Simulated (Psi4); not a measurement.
C$_{4}$H$_{6}$NO, charge -1, singlet, geometry from GFN2-xTB (a state made from the parent by changing its charge) (a gas-phase anion, which may not be bound at this level), atoms displaced at random by about 0.08 Å a coordinate; B3LYP/STO-3G, gradient in Psi4.

Here is a job for Psi4.
```
memory 2 GB

molecule mol {
-1 1
  O     1.844376   -0.718534   -0.450977
  C     0.716285   -0.346089   -0.229517
  C     0.301122    1.177574    0.244878
  C    -0.950917    1.026463    0.630158
  C    -1.626542   -0.616174   -0.147427
  N    -0.185395   -1.147079   -0.232628
  H     0.334535    1.874475   -0.681805
  H     0.979913    1.512446    1.089123
  H    -1.113033    0.894316    1.822645
  H    -1.677946    1.829832    0.327786
  H    -2.027575   -0.229219   -0.848725
  H    -2.148927   -0.997362    0.557868
symmetry c1
no_reorient
no_com
}

set basis sto-3g
set reference rks

gradient('b3lyp')
print_variables()
```

It wrote (shortened):

```
gradient() will perform analytic gradient computation.

   => Loading Basis Set <=

    Name: STO-3G
    Role: ORBITAL
    Keyword: BASIS

         ---------------------------------------------------------
                                   SCF
               by Justin Turney, Rob Parrish, Andy Simmonett
                          and Daniel G. A. Smith
                              RKS Reference
         ---------------------------------------------------------

  ==> Geometry <==

    Molecular point group: c1
    Full point group: C1

    Geometry (in Angstrom), charge = -1, multiplicity = 1:

       Center              X                  Y                   Z               Mass
    ------------   -----------------  -----------------  -----------------  -----------------
         O            1.844376000000    -0.718534000000    -0.450977000000    15.994914619570
         C            0.716285000000    -0.346089000000    -0.229517000000    12.000000000000
         C            0.301122000000     1.177574000000     0.244878000000    12.000000000000
         C           -0.950917000000     1.026463000000     0.630158000000    12.000000000000
         C           -1.626542000000    -0.616174000000    -0.147427000000    12.000000000000
         N           -0.185395000000    -1.147079000000    -0.232628000000    14.003074004430
         H            0.334535000000     1.874475000000    -0.681805000000     1.007825032230
         H            0.979913000000     1.512446000000     1.089123000000     1.007825032230
         H           -1.113033000000     0.894316000000     1.822645000000     1.007825032230
         H           -1.677946000000     1.829832000000     0.327786000000     1.007825032230
         H           -2.027575000000    -0.229219000000    -0.848725000000     1.007825032230
         H           -2.148927000000    -0.997362000000     0.557868000000     1.007825032230

  Running in c1 symmetry.

  Rotational constants: A =      0.21495  B =      0.12411  C =      0.08332 [cm^-1]
  Rotational constants: A =   6443.88933  B =   3720.66640  C =   2497.89065 [MHz]
  Nuclear repulsion =  228.537781737597129

  Charge       = -1
  Multiplicity = 1
  Electrons    = 46
  Nalpha       = 23
  Nbeta        = 23

  ==> Algorithm <==

  SCF Algorithm Type is DF.
  DIIS enabled.
  MOM disabled.
  Fractional occupation disabled.
  Guess Type is SAD.
  Energy threshold   = 1.00e-08
  Density threshold  = 1.00e-08
  Integral threshold = 1.00e-12

  ==> Primary Basis <==

  Basis Set: STO-3G
    Blend: STO-3G
    Number of shells: 24
    Number of basis functions: 36
    Number of Cartesian functions: 36
    Spherical Harmonics?: true
    Max angular momentum: 1

  ==> DFT Potential <==

   => LibXC <=

    Version 7.1.2
    S. Lehtola, C. Steigemann, M. J. T. Oliveira, and M. A. L. Marques,  SoftwareX 7, 1–5 (2018) (10.1016/j.softx.2017.11.002)

   => Composite Functional: B3LYP <=

    B3LYP Hyb-GGA Exchange-Correlation Functional

    P. J. Stephens, F. J. Devlin, C. F. Chabalowski, and M. J. Frisch,  J. Phys. Chem. 98, 11623 (1994) (10.1021/j100096a001)

    Deriv               =              1
    GGA                 =           TRUE
    Meta                =          FALSE

    Exchange Hybrid     =           TRUE
    MP2 Hybrid          =          FALSE

   => Exchange Functionals <=

    0.0800   Slater exchange
    0.7200         Becke 88

   => Exact (HF) Exchange <=

    0.2000               HF

   => Correlation Functionals <=

    0.1900   Vosko, Wilk & Nusair (VWN5_RPA)
    0.8100   Lee, Yang & Parr

   => LibXC Density Thresholds  <==

    XC_HYB_GGA_XC_B3LYP:  1.00E-15

   => Molecular Quadrature <=

    Radial Scheme          =       TREUTLER
    Pruning Scheme         =           NONE
    Nuclear Scheme         =       TREUTLER

    Blocking Scheme        =         OCTREE
    BS radius alpha        =              1
    Pruning alpha          =              1
    Radial Points          =             75
[...]
  @DF-RKS Final Energy:  -282.00380115044186
    Total Energy =                       -282.0038011504419160
[...]
         H           -1.113033000000     0.894316000000     1.822645000000     1.007825032230
         H           -1.677946000000     1.829832000000     0.327786000000     1.007825032230
         H           -2.027575000000    -0.229219000000    -0.848725000000     1.007825032230
         H           -2.148927000000    -0.997362000000     0.557868000000     1.007825032230

  Nuclear repulsion =  228.537781737597129

  ==> Basis Set <==

  Basis Set: STO-3G
    Blend: STO-3G
    Number of shells: 24
    Number of basis functions: 36
    Number of Cartesian functions: 36
    Spherical Harmonics?: true
    Max angular momentum: 1

  ==> DFJKGrad: Density-Fitted SCF Gradients <==

    Gradient:                    1
    J tasked:                  Yes
    K tasked:                  Yes
    wK tasked:                  No
    Integrals threads:           1
    Schwarz Cutoff:          1E-12
    Fitting Condition:       1E-10

   => Auxiliary Basis Set <=

  Basis Set: (STO-3G AUX)
    Blend: DEF2-UNIVERSAL-JKFIT
    Number of shells: 186
    Number of basis functions: 562
    Number of Cartesian functions: 662
    Spherical Harmonics?: true
    Max angular momentum: 4

  ==> DFT Potential <==

   => LibXC <=

    Version 7.1.2
    S. Lehtola, C. Steigemann, M. J. T. Oliveira, and M. A. L. Marques,  SoftwareX 7, 1–5 (2018) (10.1016/j.softx.2017.11.002)

   => Composite Functional: B3LYP <=

    B3LYP Hyb-GGA Exchange-Correlation Functional

    P. J. Stephens, F. J. Devlin, C. F. Chabalowski, and M. J. Frisch,  J. Phys. Chem. 98, 11623 (1994) (10.1021/j100096a001)

    Deriv               =              1
    GGA                 =           TRUE
    Meta                =          FALSE

    Exchange Hybrid     =           TRUE
    MP2 Hybrid          =          FALSE

   => Exchange Functionals <=

    0.0800   Slater exchange
    0.7200         Becke 88

   => Exact (HF) Exchange <=

    0.2000               HF

   => Correlation Functionals <=

    0.1900   Vosko, Wilk & Nusair (VWN5_RPA)
    0.8100   Lee, Yang & Parr

   => LibXC Density Thresholds  <==

    XC_HYB_GGA_XC_B3LYP:  1.00E-15

   => Molecular Quadrature <=

    Radial Scheme          =       TREUTLER
    Pruning Scheme         =           NONE
    Nuclear Scheme         =       TREUTLER

    Blocking Scheme        =         OCTREE
    BS radius alpha        =              1
    Pruning alpha          =              1
    Radial Points          =             75
    Spherical Points       =            302
    Total Points           =         252040
    Total Blocks           =           1947
    Max Points             =            256
    Max Functions          =             35
    Weights Tolerance      =       1.00E-15

  -Total Gradient:
     Atom            X                  Y                   Z
    ------   -----------------  -----------------  -----------------
       1       -0.159511609803     0.000837828766     0.023119173344
       2       -0.098622029475    -0.130627398760    -0.010302962729
       3       -0.171933978238    -0.058676776233     0.064234635163
       4        0.259443597462     0.034687311331    -0.108721215366
       5       -0.311465485744    -0.027152183297    -0.156028241941
       6        0.281738895245     0.182616362824     0.017608328446
       7       -0.014938416606     0.018394271293    -0.032278652118
       8        0.001885457685     0.002807293512     0.027204188305
       9       -0.007963872680    -0.002949089743     0.059407523260
      10       -0.004569794949     0.010093862549    -0.003462322161
      11        0.129918223292    -0.100616330376     0.229622915973
      12        0.095933589134     0.070612733272    -0.110402336727

  Variable Map:
  ----------------------------------------------------------------------------
[...]
  Array Variable Map:
  ----------------------------------------------------------------------------
[...]
[...]
```
